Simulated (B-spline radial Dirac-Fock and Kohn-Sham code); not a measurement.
X-ray scattering factor of Np³⁴⁺

System: the Np³⁴⁺ ion, configuration [Kr] 4d10 4f13.

Method: Dirac-Fock orbitals of the configuration average with a finite nucleus. Computed with a B-spline atomic structure program. f₀ is the Fourier transform of the spherical electron density, S the Waller-Hartree incoherent function, and s = sin θ/λ. The electron scattering factor follows from the Mott-Bethe formula f_e = 0.023934 Å⁻¹·(Z − f₀)/s².

```tsv
s (Å⁻¹)	f₀	S	f_e (Å)
0	59.000	0.000	–
0.1	58.681	0.224	82.140
0.11	58.614	0.271	68.016
0.13	58.462	0.378	48.913
0.15	58.285	0.501	36.927
0.18	57.975	0.718	25.873
0.2	57.738	0.883	21.099
0.23	57.339	1.159	16.134
0.27	56.729	1.579	11.908
0.31	56.033	2.056	9.207
0.36	55.051	2.723	7.008
0.42	53.721	3.616	5.329
0.48	52.246	4.593	4.234
0.56	50.092	5.996	3.275
0.65	47.473	7.668	2.579
0.75	44.414	9.582	2.067
0.86	40.983	11.693	1.683
1	36.698	14.306	1.348
1.15	32.413	16.951	1.096
1.33	27.903	19.882	0.881
1.54	23.651	22.993	0.700
1.78	20.070	26.221	0.551
2.06	17.251	29.641	0.427
```

f₀ starts at the number of electrons, 59, and has fallen to half at s ≈ 1.27 Å⁻¹. The sum of ⟨r²⟩ over the electrons is 4.350 bohr². For an ion f_e diverges as s goes to zero, because of the net charge.
